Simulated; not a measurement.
Effect of the nuclear size on neutral rutherfordium, [Rn] 5f14 6d2 7s2. Method: Dirac Kohn-Sham, PBE, spin-unpolarised, spherical densities, finite nucleus; open shells fill j = l - 1/2 first; Fermi nuclear charge, rms radius 5.95 fm; computed with a radial shooting solver on a logarithmic mesh with Libxc functionals. The rms radius is varied about that value; shifts are against it.

rms radius (fm)  total energy shift (eV)  density at nucleus (e/bohr^3)  1s1/2 shift (meV)  2s1/2 shift (meV)  6s1/2 shift (meV)  6p1/2 shift (meV)  7s1/2 shift (meV)  6d3/2 shift (meV)  7p1/2 (empty) shift (meV)
5.2448                              -268                      1.894e+07             -99200             -19200              -72.4              -3.51              -4.91               3.31                       1.05
5.6139                              -129                      1.798e+07             -47900              -9260              -34.9              -1.70              -2.37               1.60                      0.508
5.9532                                 0                      1.719e+07              0.000              0.000              0.000              0.000              0.000              0.000                      0.000
6.2628                               120                      1.654e+07              44300               8550               32.3               1.59               2.19              -1.48                     -0.469
7.0486                               430                       1.51e+07             159000              30700                116               5.74               7.85              -5.30                      -1.68

Slopes of the eigenvalues against <r^2> in GHz/fm^2, as finite differences over the two radii next to the reference (eigenvalue slopes, not the field-shift constants of lines): 1s1/2 2890000, 2s1/2 559000, 6s1/2 2110, 6p1/2 103, 7s1/2 143, 6d3/2 -96.4, 7p1/2 (empty) -30.6.

Cost: 5 timed runs behind this took 0.23 s of wall time each, on one thread (processor not recorded).
